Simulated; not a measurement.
Species: Bh XIV. Configuration: [Rn] 5f8. Method: Dirac Kohn-Sham, LDA (Slater exchange, Perdew-Wang correlation), spin-unpolarised, spherical densities, point nucleus; open shells fill j = l - 1/2 first; computed with a radial shooting solver on a logarithmic mesh with Libxc functionals.

Normalised radial functions P(r) = r R(r) (large component), r in bohr:

| r | 6p1/2 | 6p3/2 | 6d5/2 |
|---|---|---|---|
| 0.001287 | 0.0451 | 0.0047 | 0.0000 |
| 0.001717 | 0.0564 | 0.0079 | 0.0001 |
| 0.002309 | 0.0715 | 0.0131 | 0.0002 |
| 0.003079 | 0.0905 | 0.0214 | 0.0004 |
| 0.004107 | 0.1150 | 0.0343 | 0.0009 |
| 0.005477 | 0.1455 | 0.0540 | 0.0020 |
| 0.007306 | 0.1819 | 0.0826 | 0.0044 |
| 0.009744 | 0.2214 | 0.1217 | 0.0093 |
| 0.013 | 0.2563 | 0.1701 | 0.0190 |
| 0.01733 | 0.2715 | 0.2204 | 0.0377 |
| 0.02312 | 0.2433 | 0.2541 | 0.0709 |
| 0.03083 | 0.1455 | 0.2398 | 0.1245 |
| 0.04113 | -0.0312 | 0.1422 | 0.1986 |
| 0.05529 | -0.2486 | -0.0540 | 0.2777 |
| 0.07375 | -0.3682 | -0.2681 | 0.3083 |
| 0.09836 | -0.2402 | -0.3399 | 0.2203 |
| 0.1312 | 0.1469 | -0.1187 | -0.0227 |
| 0.175 | 0.4863 | 0.2952 | -0.3184 |
| 0.2334 | 0.3263 | 0.4658 | -0.4049 |
| 0.3113 | -0.3239 | 0.0538 | -0.0851 |
| 0.4151 | -0.7173 | -0.5661 | 0.4340 |
| 0.5537 | -0.1963 | -0.5454 | 0.5833 |
| 0.7385 | 0.7931 | 0.2830 | 0.0567 |
| 0.9929 | 1.2263 | 1.0676 | -0.7452 |
| 1.324 | 0.8464 | 1.0314 | -1.0559 |
| 1.766 | 0.3052 | 0.4978 | -0.7274 |
| 2.356 | 0.0522 | 0.1162 | -0.2572 |
| 3.142 | 0.0035 | 0.0112 | -0.0414 |
| 4.191 | 0.0001 | 0.0003 | -0.0024 |

6p1/2: eigenvalue -282.41 eV, 4 radial nodes at r = 0.0394, 0.119, 0.273, 0.587 bohr, <r> = 1.02 bohr, 90 % of the charge inside 1.42 bohr. 6p3/2: eigenvalue -241.22 eV, 4 radial nodes at r = 0.0515, 0.143, 0.319, 0.679 bohr, <r> = 1.17 bohr, 90 % of the charge inside 1.62 bohr. 6d5/2 (empty): eigenvalue -186.15 eV, 3 radial nodes at r = 0.128, 0.326, 0.754 bohr, <r> = 1.35 bohr, 90 % of the charge inside 1.89 bohr.

Cost: the run behind this took 0.29 s of wall time on one thread (processor not recorded).
